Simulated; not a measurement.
**Match the barriers**

Saddle point of CH$_{4}$F$_{2}$Si, closed shell (CH₄F₂Si ([CH3][SiH]([F])[F]) → CH₂F₂Si ([CH2][Si]([F])[F]) + H₂; bonds formed: H2–H4; bonds broken: Si1–H2, C3–H4), PBE0-D4/def2-TZVP structure:

```tsv
atom	x (Å)	y (Å)	z (Å)
Si1	-0.4471	0.2404	0.4626
H2	0.1242	-1.3268	1.0081
C3	0.4502	0.3413	-0.9917
H4	0.5184	-1.0688	0.1773
F5	-0.0275	0.9578	1.7989
F6	-1.9594	-0.1901	0.5268
H7	-0.0172	0.1139	-1.9434
H8	1.3583	0.9324	-1.0386
```

Program: an electronic-structure code. Basis: def2-TZVPP, with def2-QZVPP for the basis limit. Cores are frozen in the correlated methods. B3LYP uses VWN-RPA correlation. Extrapolation: Hartree–Fock as exp(−7.88 √X), correlation as X^−2.97. Four methods, as single points on the PBE0-D4 structures, gave these electronic barriers from the start structure: 3.407, 3.882, 4.018, 4.666 eV.

The methods were, in alphabetical order, B3LYP-D4, CCSD(T), HF, SPW92. Which gave which? (Judge from chemistry; the calculation decides.)

Computed: SPW92 3.407; B3LYP-D4 3.882; CCSD(T) 4.018; HF 4.666 eV. For comparison, CCSD(T) at an estimated basis limit (MP2 extrapolated from triple and quadruple zeta, plus CCSD(T) − MP2 in triple zeta) gives 3.990 eV.

T1 diagnostic: at most 0.014.

Labels in which every atom is bracketed show which atoms are joined, not bond orders.

For scale, one of the runs: CCSD(T)/def2-TZVPP, 191 basis functions, launched by `dft run in.yaml --threads 2 --pin off --events-out ev --progress --plain --max-ram 4352MiB`. Time: 25 s of wall clock on 2 CPU threads of an AMD EPYC 9R45; the host was shared. Peak host memory: 2.2 GiB.
